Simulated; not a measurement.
Be+, configuration 1s1.5 2s1 2p0.5 (fractional occupations, a model configuration). Method: scalar-relativistic Kohn-Sham, BLYP, spin-polarised, spherical densities, finite nucleus; open shells are filled with parallel spins first; Fermi nuclear charge, rms radius 2.519 fm; computed with a radial shooting solver on a logarithmic mesh with Libxc functionals.

Local quantities along the radius. ELF = 1/(1 + alpha^2) is the electron localisation function; alpha = (tau - tau_W)/tau_unif compares the Pauli kinetic energy density with that of the uniform gas (summed over spins); r v_xc is r times the local exchange-correlation potential of spin up (hartree bohr); 4 pi r^2 rho is in e/bohr; -r V(r) is the screened charge that the Kohn-Sham potential of spin up presents (atomic units). tau is taken from the large components.

r (bohr)	ELF	alpha	r v_xc	4 pi r^2 rho	-r V(r)
0.01537	1.000	0.0007496	-0.09115	0.07663	3.988
0.01878	1.000	0.0007780	-0.1018	0.1112	3.976
0.02312	1.000	0.0008164	-0.1150	0.1627	3.960
0.02824	1.000	0.0008647	-0.1303	0.2329	3.942
0.03449	1.000	0.0009284	-0.1483	0.3303	3.918
0.04212	1.000	0.001014	-0.1695	0.4633	3.890
0.05186	1.000	0.001136	-0.1952	0.6491	3.853
0.06335	1.000	0.001301	-0.2237	0.8828	3.810
0.07737	1.000	0.001540	-0.2560	1.176	3.756
0.0945	1.000	0.001899	-0.2919	1.530	3.692
0.1164	1.000	0.002491	-0.3324	1.947	3.611
0.1421	1.000	0.003449	-0.3732	2.365	3.519
0.1736	1.000	0.005156	-0.4140	2.748	3.413
0.212	1.000	0.008464	-0.4522	3.027	3.293
0.261	1.000	0.01595	-0.4852	3.125	3.154
0.3188	0.999	0.03353	-0.5061	2.976	3.009
0.3894	0.993	0.08187	-0.5121	2.582	2.853
0.4756	0.948	0.2341	-0.5008	2.012	2.689
0.5856	0.613	0.7951	-0.4739	1.381	2.511
0.7153	0.149	2.390	-0.4429	0.8983	2.340
0.8736	0.062	3.905	-0.4016	0.6418	2.156
1.067	0.165	2.253	-0.4520	0.6113	2.057
1.303	0.605	0.8082	-0.5793	0.7063	2.031
1.605	0.875	0.3772	-0.6310	0.7791	1.932
1.96	0.922	0.2900	-0.6364	0.7184	1.815
2.394	0.912	0.3098	-0.5996	0.5311	1.689
2.924	0.847	0.4251	-0.5242	0.3046	1.561
3.6	0.631	0.7640	-0.4257	0.1258	1.437
4.397	0.246	1.749	-0.3357	0.03838	1.338
5.37	0.034	5.308	-0.2597	0.008010	1.260
6.559	0.002	21.89	-0.1956	0.001075	1.196

On this mesh the ELF has minima near r = 0.87 bohr, which separate the shells, and maxima near 2.0 (0.92).

Timing: the run behind this took 0.8 s (wall time) on one thread of Intel Xeon Platinum 8259CL. The host was shared with other jobs, which can slow a run.
